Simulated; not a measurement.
Reactions of `F[SiH](Cl)C[SiH3]`.

Isolated molecules relaxed with PBE0-D4/def2-TZVP; ΔE leaves out vibrations. CBS: MP2 limit from def2 TZ/QZ plus the TZ coupled-cluster correction, frozen cores. This one scheme is used for every species. Functionals use def2-TZVPP. def2 core potentials past Kr. For Ge, Se, Sn outer-core shells are correlated without core-valence functions, which leaves a few kJ/mol of doubt a bond. Scalar relativity is left out up to krypton. One conformer a species, not always the lowest.

| reaction | HF/CBS(def2) (kJ/mol) | PBE0-D4 (kJ/mol) |
| --- | --- | --- |
| `F[SiH](Cl)C[SiH3]` + `N=C(N)O` → `N/C(O)=N\[SiH3]` + `C[SiH](F)Cl` | -76 | -64 |
| `F[SiH](Cl)C[SiH3]` + `[AlH2][SeH]` → `[AlH2][Se][SiH3]` + `C[SiH](F)Cl` | -65 | -65 |
| `F[SiH](Cl)C[SiH3]` + `NBO` → `OBN[SiH3]` + `C[SiH](F)Cl` | -57 | -38 |
| `F[SiH](Cl)C[SiH3]` + `C#[C][GeH3]` → `F[SiH](Cl)[GeH3]` + `C#CC[SiH3]` | 53 | 34 |
| `F[SiH](Cl)C[SiH3]` + `OCO` → `OCOC[SiH3]` + `F[SiH2]Cl` | 114 | 125 |
| `F[SiH](Cl)C[SiH3]` + `CSS` → `CSS[SiH3]` + `C[SiH](F)Cl` | -54 | -58 |
| `F[SiH](Cl)C[SiH3]` + `[SH][SnH3]` → `[SiH3][CH2][SnH2][SH]` + `F[SiH2]Cl` | 30 | 29 |
| `F[SiH](Cl)C[SiH3]` + `BN[SiH2]F` → `BN([SiH3])[SiH2]F` + `C[SiH](F)Cl` | -44 | -32 |
| `F[SiH](Cl)C[SiH3]` + `[OH][Al]([OH])[SH]` → `[OH][Al]([SH])[O][SiH3]` + `C[SiH](F)Cl` | -139 | -102 |

Q: Give the CCSD(T)/CBS values in the same order. (Estimate.)

A: Computed: -64, -64, -44, 50, 125, -57, 17, -38, -109 kJ/mol.

Largest T1 diagnostic: 0.013, for `N/C(O)=N\[SiH3]`.

Wall-clock times of runs on species here (5 to 13 atoms): PBE0-D4/def2-TZVPP single point (22 runs), 1 to 6.5 s each; PBE0-D4/def2-TZVP vibrational analysis (15 runs), 21 s to 3 min each. They ran on 2 to 4 threads of various AMD EPYC, Arm Neoverse and Intel Xeon processors (where recorded). Some hosts were shared, so the times are rough. The program was a development build.
